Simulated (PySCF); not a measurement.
## Input and output

[Ce(Cp)]2+ (singlet in the valence; each metal's 4f electrons, 1 of them, lie in its core potential, out of spins and levels). PySCF 2.14.0, RKS PBE0, Ce lcecp-1-TZVP with ECP47, C def2-TZVP, H def2-TZVP; non-relativistic Hamiltonian with scalar-relativistic core potentials where named; density fitting; no spin-orbit coupling. Purpose: basis and core treatment f-in-core-III/TZVP.

```python
mol = gto.M(atom='''
Ce    -0.00000     0.00000    -0.72758
C      1.20967    -0.00000     1.61516
C      0.37381     1.15046     1.61516
C     -0.97864     0.71103     1.61516
C     -0.97865    -0.71102     1.61516
C      0.37381    -1.15047     1.61516
H      2.30326    -0.00001     1.67249
H      0.71175     2.19053     1.67249
H     -1.86337     1.35383     1.67249
H     -1.86338    -1.35382     1.67249
H      0.71174    -2.19053     1.67249''',
    basis={'Ce': 'lcecp-1-TZVP', 'C': 'def2-TZVP', 'H': 'def2-TZVP'},
    ecp={'Ce': 'lcecp-1-TZVP'},
    charge=2, spin=0)
mf = dft.RKS(mol, xc='PBE0')
mf.grids.atom_grid = (75, 302)  # f atoms: unpruned, at least (60, 302)
mf = mf.density_fit()  # fitting sets: Ce AutoAux, C def2-universal-JKFIT, H def2-universal-JKFIT
mf.conv_tol = 1e-08; mf.max_cycle = 55
mf.kernel(dm0)  # dm0: free metal ions and neutral atoms
mf.nuc_grad_method().kernel()
```

Run from Python with OMP_NUM_THREADS=2; the lines above give its settings. Where DIIS fails, smearing, a level shift and second-order steps follow.
It took 29 s on 2 threads of Arm Neoverse V1 (shared host).

Task: Where do the frontier levels lie, over both spins?

Result: HOMO -16.64 eV, LUMO -11.97 eV. The 4f levels lie in the core potential and are missing.

Task: What are the Mulliken charges and spins?

Result: 
| atom | charge (e) | spin (e) |
| --- | --- | --- |
| Ce1 | 1.762 | 0.000 |
| C2 | -0.193 | 0.000 |
| C3 | -0.194 | 0.000 |
| C4 | -0.193 | 0.000 |
| C5 | -0.193 | 0.000 |
| C6 | -0.194 | 0.000 |
| H7 | 0.241 | 0.000 |
| H8 | 0.241 | 0.000 |
| H9 | 0.241 | 0.000 |
| H10 | 0.241 | 0.000 |
| H11 | 0.241 | 0.000 |
The spin of the 4f electrons in the core isn't counted.

Task: What forces act on the atoms (eV/Å)?

Result: 
```
Ce   0.00  0.00  0.25
C    0.04  0.00 -0.01
C    0.01  0.04 -0.01
C   -0.03  0.02 -0.01
C   -0.03 -0.02 -0.01
C    0.01 -0.04 -0.01
H   -0.35  0.00 -0.04
H   -0.11 -0.33 -0.04
H    0.28 -0.21 -0.04
H    0.28  0.21 -0.04
H   -0.11  0.33 -0.04
```
Forces carry noise of the integration grid, about 0.01 to 0.03 eV/Å.

The geometry was relaxed with PBE0 (Ce lcecp-1-SVP with ECP47, C def2-SVP, H def2-SVP).

An lcecp potential fixes the number of 4f electrons, so in runs with it no electron can move into or out of that shell.
